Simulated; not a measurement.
Neutral mendelevium, 101 electrons, occupied as [Rn] 5f13 7s2 (the NIST ground configuration). Calculated with a radial shooting solver on a logarithmic mesh with Libxc functionals: scalar-relativistic Kohn-Sham, PBE, spin-polarised, spherical densities, point nucleus; open shells are filled with parallel spins first (spin-orbit coupling, left out, can overturn this in heavy ions); hard spherical wall at 4 bohr.

Normalised radial functions P(r) = r R(r), r in bohr:

```
   r/bohr * 5f down, o 7s up, + 6d up (the largest magnitude, 1.01, reaches the edge; | marks zero, & curves that meet)
 0.001804                             & o
 0.002387                             & o
 0.003184                             & o
 0.004246                             & o
 0.005618                             & o
 0.007494                             &o
 0.009995                             &o
  0.01322                             &
  0.01764                            o&
  0.02352                           o *+
  0.03113                          o  * +
  0.04151                           o |*+
  0.05537                             o *+
  0.07326                             |  o&
  0.09771                             |  +o  *
   0.1303                             |&         *
   0.1724                         o+  |             *
     0.23                       +o    |             *
   0.3068                          +  o      *
   0.4091                       *     |  +   o
   0.5413          *                  |    o  +
    0.722  *                     o    |     +
    0.963   *             o        +  |
    1.274         *      +      o     |
    1.699          +     *            |        o
    2.267         +            *      |                    o
    2.999               +          *  |                  o
        4                             &
```

5f down: eigenvalue 1.879 eV, 1 radial node at r = 0.363 bohr, <r> = 1.09 bohr, 90 % of the charge inside 1.77 bohr. 7s up: eigenvalue 8.161 eV, 6 radial nodes at r = 0.0128, 0.0540, 0.139, 0.303, 0.631, 1.45 bohr, <r> = 2.45 bohr, 90 % of the charge inside 3.23 bohr. 6d up (empty): eigenvalue 9.080 eV, 3 radial nodes at r = 0.136, 0.356, 0.891 bohr, <r> = 2.17 bohr, 90 % of the charge inside 3.02 bohr.

Timing: the calculation behind this took 0.38 s on one thread (processor not recorded).
